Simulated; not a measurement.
**Nudged elastic band run: ClF$_{2}$H$_{3}$OSZr**

The input (input.yaml):

```yaml
crystal:
  periodic: [false, false, false]
  atoms:
    - { symbol: Zr, position_ang: [-0.051789, 0.036768, 0.090441] }
    - { symbol: O, position_ang: [-0.289984, -0.357358, 1.942747] }
    - { symbol: H, position_ang: [-0.575991, -0.821492, 2.730088] }
    - { symbol: F, position_ang: [1.742785, -0.210148, -0.526038] }
    - { symbol: Cl, position_ang: [-1.402732, 1.83697, -0.707722] }
    - { symbol: F, position_ang: [-0.890255, -1.438869, -0.762655] }
    - { symbol: S, position_ang: [1.411832, 2.410716, 1.068865] }
    - { symbol: H, position_ang: [2.174404, 1.838148, 2.026911] }
    - { symbol: H, position_ang: [0.496231, 2.858566, 1.953464] }
basis:
  gaussian: { orbitals: def2-SVP }
hamiltonian:
  xc: pbe0
  dispersion: d4
neb:
  order_check: false
  images: 7
  f_tol: 0.05
  max_iterations: 60
  final_atoms:
    - { symbol: Zr, position_ang: [0.17205295, 0.56379952, 0.06310164] }
    - { symbol: O, position_ang: [0.31311532, -0.37243842, 2.19809409] }
    - { symbol: H, position_ang: [-0.51474174, -0.70597771, 2.56790399] }
    - { symbol: F, position_ang: [1.64260991, -0.55172528, -0.37503735] }
    - { symbol: Cl, position_ang: [-0.20148639, 1.75348718, -1.93674681] }
    - { symbol: F, position_ang: [-1.50222269, -0.31630355, 0.35661246] }
    - { symbol: S, position_ang: [0.77104415, 2.47313669, 1.51881108] }
    - { symbol: H, position_ang: [1.08510815, 3.31560236, 0.51001858] }
    - { symbol: H, position_ang: [0.84902134, -0.00627978, 2.91334333] }
  initial_path:
    images:
      - { positions_ang: [[-0.051789, 0.036768, 0.090441], [-0.289984, -0.357358, 1.942747], [-0.575991, -0.821492, 2.730088], [1.742785, -0.210148, -0.526038], [-1.402732, 1.83697, -0.707722], [-0.890255, -1.438869, -0.762655], [1.411832, 2.410716, 1.068865], [2.174404, 1.838148, 2.026911], [0.496231, 2.858566, 1.953464]] }
      - { positions_ang: [[-0.03839134, 0.0326506, 0.06378263], [-0.21950618, -0.27642956, 2.05785677], [-0.66190726, -0.69613985, 2.73013243], [1.77498128, -0.15009618, -0.56148176], [-1.34615173, 1.90220841, -0.73431496], [-0.90074679, -1.4736101, -0.75076775], [1.3270903, 2.42839101, 1.0371445], [2.17213509, 1.93404006, 1.96469987], [0.50699762, 2.45228661, 2.00904927]] }
      - { positions_ang: [[-0.02499369, 0.02853321, 0.03712425], [-0.14902835, -0.19550112, 2.17296654], [-0.74782351, -0.5707877, 2.73017685], [1.80717757, -0.09004437, -0.59692552], [-1.28957146, 1.96744682, -0.76090792], [-0.91123857, -1.50835119, -0.73888049], [1.2423486, 2.44606602, 1.005424], [2.16986619, 2.02993213, 1.90248874], [0.51776423, 2.04600721, 2.06463454]] }
      - { positions_ang: [[-0.01159603, 0.02441581, 0.01046588], [-0.07855053, -0.11457269, 2.28807631], [-0.83373977, -0.44543555, 2.73022128], [1.83937385, -0.02999255, -0.63236927], [-1.2329912, 2.03268523, -0.78750088], [-0.92173036, -1.54309229, -0.72699324], [1.1576069, 2.46374103, 0.9737035], [2.16759728, 2.12582419, 1.84027761], [0.52853085, 1.63972782, 2.12021981]] }
      - { positions_ang: [[0.00180162, 0.02029842, -0.01619249], [-0.0080727, -0.03364425, 2.40318608], [-0.91965602, -0.32008341, 2.73026571], [1.87157014, 0.03005927, -0.66781303], [-1.17641093, 2.09792364, -0.81409384], [-0.93222215, -1.57783339, -0.71510599], [1.0728652, 2.48141603, 0.94198301], [2.16532837, 2.22171626, 1.77806648], [0.53929747, 1.23344842, 2.17580508]] }
      - { positions_ang: [[0.04436445, 0.15617369, 0.00363104], [0.0722243, -0.11834279, 2.35191308], [-0.81842745, -0.41655698, 2.68967528], [1.81433008, -0.11538687, -0.59461911], [-0.93267979, 2.01181453, -1.09475708], [-1.07472228, -1.26245093, -0.44717638], [0.99740994, 2.4793462, 1.08619002], [1.89527332, 2.49518778, 1.4610545], [0.61672843, 0.92351637, 2.36018964]] }
      - { positions_ang: [[0.08692729, 0.29204897, 0.02345457], [0.15252131, -0.20304133, 2.30064008], [-0.71719888, -0.51303056, 2.64908485], [1.75709002, -0.26083301, -0.52142519], [-0.68894866, 1.92570541, -1.37542032], [-1.21722242, -0.94706847, -0.17924677], [0.92195468, 2.47727636, 1.23039704], [1.62521826, 2.76865931, 1.14404253], [0.6941594, 0.61358432, 2.5445742]] }
      - { positions_ang: [[0.12949012, 0.42792424, 0.0432781], [0.23281832, -0.28773988, 2.24936708], [-0.61597031, -0.60950414, 2.60849442], [1.69984996, -0.40627914, -0.44823127], [-0.44521752, 1.83959629, -1.65608356], [-1.35972255, -0.63168601, 0.08868285], [0.84649941, 2.47520652, 1.37460406], [1.35516321, 3.04213083, 0.82703055], [0.77159037, 0.30365227, 2.72895877]] }
      - { positions_ang: [[0.17205295, 0.56379952, 0.06310164], [0.31311532, -0.37243842, 2.19809409], [-0.51474174, -0.70597771, 2.56790399], [1.64260991, -0.55172528, -0.37503735], [-0.20148639, 1.75348718, -1.93674681], [-1.50222269, -0.31630355, 0.35661246], [0.77104415, 2.47313669, 1.51881108], [1.08510815, 3.31560236, 0.51001858], [0.84902134, -0.00627978, 2.91334333]] }
```

Launched with:

```bash
$ dft run input.yaml --threads 4 --pin off --max-ram 5120MiB --backend cpu --events-out ev --progress --plain --runs-dir out
```

Output, in part (warnings, iteration lines, the closing report on the highest movable image, with atoms numbered from 0):

```
NEB end point (image 0): max|allowed force component| = 1.963e-2 eV/Å (the criterion of neb.relax_end_points is 1.000e-2)
NEB end point (image 8): max|allowed force component| = 2.693e-2 eV/Å (the criterion of neb.relax_end_points is 1.000e-2)
NEB iter   1: max|band force component| = 8.117e1 eV/Å  barrier→ = 16.4070 eV  barrier← = 16.4074 eV  Δτ_max = 0.2000 Å  (261 SCF iters)
NEB iter   2: max|band force component| = 1.352e1 eV/Å  barrier→ = 2.2016 eV  barrier← = 2.2020 eV  Δτ_max = 0.1996 Å  (249 SCF iters)
NEB iter   3: max|band force component| = 8.231e0 eV/Å  barrier→ = 1.0661 eV  barrier← = 1.0665 eV  Δτ_max = 0.2000 Å  (238 SCF iters)
NEB iter   4: max|band force component| = 2.736e0 eV/Å  barrier→ = 0.7737 eV  barrier← = 0.7741 eV  Δτ_max = 0.1995 Å  (225 SCF iters)
NEB iter   5: max|band force component| = 9.494e-1 eV/Å  barrier→ = 0.6540 eV  barrier← = 0.6544 eV  Δτ_max = 0.1986 Å  (222 SCF iters)
NEB iter   6: max|band force component| = 1.719e0 eV/Å  barrier→ = 0.5446 eV  barrier← = 0.5449 eV  Δτ_max = 0.0996 Å  (216 SCF iters)
NEB iter   7: max|band force component| = 5.137e-1 eV/Å  barrier→ = 0.4673 eV  barrier← = 0.4676 eV  Δτ_max = 0.1968 Å  (217 SCF iters)
NEB iter   8: max|band force component| = 1.300e0 eV/Å  barrier→ = 0.4102 eV  barrier← = 0.4105 eV  Δτ_max = 0.1012 Å  (222 SCF iters)
NEB iter   9: max|band force component| = 7.376e-1 eV/Å  barrier→ = 0.3439 eV  barrier← = 0.3442 eV  Δτ_max = 0.0995 Å  (221 SCF iters)
NEB iter  10: max|band force component| = 4.825e-1 eV/Å  barrier→ = 0.3350 eV  barrier← = 0.3354 eV  CI = image 3  Δτ_max = 0.2000 Å  (219 SCF iters)
NEB iter  11: max|band force component| = 1.201e0 eV/Å  barrier→ = 0.5115 eV  barrier← = 0.5118 eV  CI = image 3  Δτ_max = 0.1006 Å  (221 SCF iters)
NEB iter  12: max|band force component| = 7.559e-1 eV/Å  barrier→ = 0.5711 eV  barrier← = 0.5715 eV  CI = image 3  Δτ_max = 0.0993 Å  (219 SCF iters)
NEB iter  13: max|band force component| = 3.724e-1 eV/Å  barrier→ = 0.5534 eV  barrier← = 0.5537 eV  CI = image 3  Δτ_max = 0.1002 Å  (219 SCF iters)
NEB iter  14: max|band force component| = 2.382e-1 eV/Å  barrier→ = 0.5399 eV  barrier← = 0.5403 eV  CI = image 3  Δτ_max = 0.1225 Å  (217 SCF iters)
NEB iter  15: max|band force component| = 1.686e-1 eV/Å  barrier→ = 0.5314 eV  barrier← = 0.5317 eV  CI = image 3  Δτ_max = 0.0956 Å  (220 SCF iters)
NEB iter  16: max|band force component| = 1.805e-1 eV/Å  barrier→ = 0.5280 eV  barrier← = 0.5284 eV  CI = image 3  Δτ_max = 0.0483 Å  (216 SCF iters)
NEB iter  17: max|band force component| = 3.072e-1 eV/Å  barrier→ = 0.5262 eV  barrier← = 0.5266 eV  CI = image 3  Δτ_max = 0.0241 Å  (213 SCF iters)
NEB iter  18: max|band force component| = 1.491e-1 eV/Å  barrier→ = 0.5255 eV  barrier← = 0.5258 eV  CI = image 3  Δτ_max = 0.0481 Å  (214 SCF iters)
NEB iter  19: max|band force component| = 1.018e-1 eV/Å  barrier→ = 0.5251 eV  barrier← = 0.5254 eV  CI = image 3  Δτ_max = 0.0485 Å  (216 SCF iters)
NEB iter  20: max|band force component| = 1.129e-1 eV/Å  barrier→ = 0.5249 eV  barrier← = 0.5252 eV  CI = image 3  Δτ_max = 0.0486 Å  (212 SCF iters)
NEB iter  21: max|band force component| = 1.703e-1 eV/Å  barrier→ = 0.5247 eV  barrier← = 0.5251 eV  CI = image 3  Δτ_max = 0.0243 Å  (211 SCF iters)
NEB iter  22: max|band force component| = 7.397e-2 eV/Å  barrier→ = 0.5246 eV  barrier← = 0.5250 eV  CI = image 3  Δτ_max = 0.0485 Å  (206 SCF iters)
NEB iter  23: max|band force component| = 1.078e-1 eV/Å  barrier→ = 0.5246 eV  barrier← = 0.5250 eV  CI = image 3  Δτ_max = 0.0482 Å  (211 SCF iters)
NEB iter  24: max|band force component| = 1.135e-1 eV/Å  barrier→ = 0.5246 eV  barrier← = 0.5249 eV  CI = image 3  Δτ_max = 0.0482 Å  (212 SCF iters)
NEB iter  25: max|band force component| = 1.235e-1 eV/Å  barrier→ = 0.5246 eV  barrier← = 0.5249 eV  CI = image 3  Δτ_max = 0.0241 Å  (211 SCF iters)
NEB iter  26: max|band force component| = 7.216e-2 eV/Å  barrier→ = 0.5246 eV  barrier← = 0.5249 eV  CI = image 3  Δτ_max = 0.0483 Å  (202 SCF iters)
NEB iter  27: max|band force component| = 7.796e-2 eV/Å  barrier→ = 0.5246 eV  barrier← = 0.5249 eV  CI = image 3  Δτ_max = 0.0974 Å  (198 SCF iters)
NEB iter  28: max|band force component| = 8.690e-2 eV/Å  barrier→ = 0.5246 eV  barrier← = 0.5249 eV  CI = image 3  Δτ_max = 0.0972 Å  (196 SCF iters)
NEB iter  29: max|band force component| = 1.680e-1 eV/Å  barrier→ = 0.5246 eV  barrier← = 0.5249 eV  CI = image 3  Δτ_max = 0.0482 Å  (205 SCF iters)
NEB iter  30: max|band force component| = 7.914e-2 eV/Å  barrier→ = 0.5246 eV  barrier← = 0.5249 eV  CI = image 3  Δτ_max = 0.0958 Å  (201 SCF iters)
NEB iter  31: max|band force component| = 8.765e-2 eV/Å  barrier→ = 0.5246 eV  barrier← = 0.5249 eV  CI = image 3  Δτ_max = 0.0484 Å  (205 SCF iters)
NEB iter  32: max|band force component| = 8.223e-2 eV/Å  barrier→ = 0.5246 eV  barrier← = 0.5249 eV  CI = image 3  Δτ_max = 0.0488 Å  (194 SCF iters)
NEB iter  33: max|band force component| = 5.193e-2 eV/Å  barrier→ = 0.5246 eV  barrier← = 0.5249 eV  CI = image 3  Δτ_max = 0.0482 Å  (199 SCF iters)
NEB iter  34: max|band force component| = 4.250e-2 eV/Å  barrier→ = 0.5246 eV  barrier← = 0.5249 eV  CI = image 3  Δτ_max = 0.0000 Å  (396 SCF iters)
Total energy: -32148.02512156 eV, -1181.4181325032 hartree
Atom 0 at     0.066879     0.376405    -0.010150 Å, force     0.000180     0.000085    -0.000103 eV/Å
Atom 1 at    -0.297163     0.208255     2.038801 Å, force     0.000107    -0.000028     0.000101 eV/Å
Atom 2 at    -0.701609    -0.434297     2.634261 Å, force    -0.000037     0.000025    -0.000037 eV/Å
Atom 3 at     1.770316     0.080812    -0.782437 Å, force    -0.000126     0.000032     0.000101 eV/Å
Atom 4 at    -1.366260     1.748631    -1.259298 Å, force     0.000007     0.000014    -0.000022 eV/Å
Atom 5 at    -0.682531    -1.361572    -0.179733 Å, force    -0.000098    -0.000108    -0.000010 eV/Å
Atom 6 at     1.128478     2.426511     1.506625 Å, force     0.000017     0.000006    -0.000033 eV/Å
Atom 7 at     2.351617     1.857153     1.598838 Å, force    -0.000021     0.000052    -0.000007 eV/Å
Atom 8 at     0.344775     1.251404     2.269194 Å, force    -0.000028    -0.000079     0.000010 eV/Å
Dipole moment:     0.045204    -0.234017     0.703026 e Å
```

The forces met the threshold. The profile has 2 maxima (images 3, 6) with wells between them (image 5): this band takes more than one step, which may be the mechanism or a detour left from its start path. A vibrational analysis at the climbing image gives one clearly imaginary mode, 934i cm⁻¹: a first-order saddle point. The orbitals stay closed-shell, which can raise the energy where a bond breaks towards radicals; this wasn't checked here.

Final band (atoms are numbered from 1 in the order of the input):

```csv
image,path coordinate (Å),energy (kcal/mol),S7–H9 (Å),O2–H9 (Å)
0,0.00,0.0,1.35,3.31
1,0.84,0.4,1.35,2.85
2,1.68,2.3,1.36,2.07
3,2.52,12.1,1.61,1.25
4,3.74,2.5,2.37,0.98
5,4.95,0.4,2.80,0.97
6,6.16,3.1,2.73,0.97
7,7.38,1.9,2.73,0.97
8,8.59,0.0,2.85,0.97
```

Run time: 8.4 min on 4 threads of Arm Neoverse V2 (shared host), peak memory 0.34 GiB.
